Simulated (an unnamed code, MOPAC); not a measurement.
Si29H32(OCH3)4 nanodot, groups spread as far apart as possible, neutral singlet in the gas phase. 

Z-matrix (Å, degrees):
```
Si
Si 1 2.3427
Si 1 2.3439 2 109.05
Si 1 2.3461 2 109.26 3 -118.93
Si 1 2.3477 2 109.37 3 120.55
Si 2 2.3500 1 108.17 3 170.71
O 6 1.6989 2 104.05 1 -169.74
C 7 1.4165 6 122.49 2 -177.45
H 8 1.1090 7 108.37 6 -178.83
H 8 1.1150 9 108.18 7 121.78
H 8 1.1152 9 108.13 10 116.48
Si 2 2.3547 1 109.84 3 -68.32
H 12 1.5104 2 109.21 1 -172.59
Si 2 2.3558 1 110.49 3 51.85
H 14 1.5097 2 109.34 1 -170.72
Si 14 2.3520 15 109.91 2 114.53
H 16 1.5036 14 110.29 15 -51.12
H 16 1.5100 17 108.55 14 -120.87
Si 12 2.3561 13 109.71 2 114.99
H 19 1.5049 12 110.89 13 -49.74
H 19 1.5110 20 107.99 12 -119.91
Si 16 2.3578 17 113.19 18 -117.37
O 22 1.6973 16 105.27 17 51.02
C 23 1.4168 22 122.67 16 178.95
H 24 1.1090 23 108.33 22 -176.80
H 24 1.1148 25 108.16 23 121.35
H 24 1.1148 25 108.28 26 116.57
Si 3 2.3582 1 108.44 2 52.47
H 28 1.5123 3 109.45 1 -173.39
Si 28 2.3581 29 109.03 3 114.22
H 30 1.5055 28 109.51 29 -52.08
H 30 1.5112 31 107.87 28 -118.98
Si 4 2.3588 1 109.02 2 -70.24
H 33 1.5121 4 109.43 1 -171.71
Si 33 2.3562 34 109.17 26 95.23
H 35 1.5050 33 109.73 34 -49.13
H 35 1.5123 36 107.82 17 131.35
Si 5 2.3588 1 109.08 2 53.16
H 38 1.5113 5 108.97 1 -171.67
Si 38 2.3533 39 109.66 5 115.02
H 40 1.5051 38 110.74 39 -51.33
H 40 1.5110 41 108.01 38 -120.38
Si 12 2.3601 13 110.21 2 -130.63
H 43 1.5045 12 113.14 13 52.61
H 43 1.5102 44 108.33 12 118.15
Si 43 2.3512 44 110.36 45 119.30
O 46 1.6970 43 105.55 44 -51.47
C 47 1.4160 46 123.04 43 -173.34
H 48 1.1095 47 108.36 46 177.18
H 48 1.1149 49 108.08 47 -121.65
H 48 1.1150 49 108.20 50 -116.49
Si 14 2.3607 15 110.31 2 -130.31
H 52 1.5052 14 113.10 15 51.33
H 52 1.5110 53 107.96 20 137.21
Si 52 2.3552 53 110.56 20 -103.16
H 55 1.5124 52 108.99 53 -52.34
Si 5 2.3620 1 107.61 2 171.78
H 57 1.5122 5 109.75 1 -170.63
Si 57 2.3570 58 109.32 50 60.42
H 59 1.5042 57 111.58 58 -51.59
H 59 1.5105 60 108.01 31 138.75
Si 59 2.3577 60 112.72 31 21.80
O 62 1.6971 59 105.40 60 47.46
C 63 1.4173 62 122.41 59 178.71
H 64 1.1090 63 108.34 62 -177.28
H 64 1.1147 65 108.28 63 -122.04
H 64 1.1147 65 108.16 66 -116.59
Si 4 2.3620 1 108.12 2 169.81
H 68 1.5121 4 109.79 1 -171.68
Si 68 2.3537 69 108.92 26 111.09
H 70 1.5050 68 110.27 69 -51.40
H 70 1.5111 71 107.99 41 132.20
Si 62 2.3644 63 113.98 64 64.33
H 73 1.5066 62 111.60 63 -55.77
H 73 1.5112 74 107.71 66 -92.36
Si 38 2.3657 39 109.94 5 -130.39
H 76 1.5058 38 112.57 39 50.93
H 76 1.5122 77 107.65 44 139.25
Si 22 2.3658 23 113.81 24 64.24
H 79 1.5068 22 111.34 23 -54.77
H 79 1.5113 80 107.61 74 130.24
```
Charge 0, spin multiplicity 1.

All levels are single points at this geometry (PBE-D3(BJ)/def2-SVP); Pople sets use spherical d functions. Orbital energies aren't observables, and empty levels follow the basis.

PBE-D3(BJ)/def2-SVP in the unnamed code gives gap (eV) = 3.24.

Question: Estimate the gap (eV) from each of these levels: PBE0-D3(BJ)/def2-SVP in the unnamed code; AM1 in MOPAC; PM3 in MOPAC; PM6 in MOPAC; PM7 in MOPAC.

Answer: 
```
level                           gap (eV)
------------------------------  --------
PBE0-D3(BJ)/def2-SVP in unnamed     4.91
AM1 in MOPAC                        7.63
PM3 in MOPAC                        5.51
PM6 in MOPAC                        5.61
PM7 in MOPAC                        8.39
```
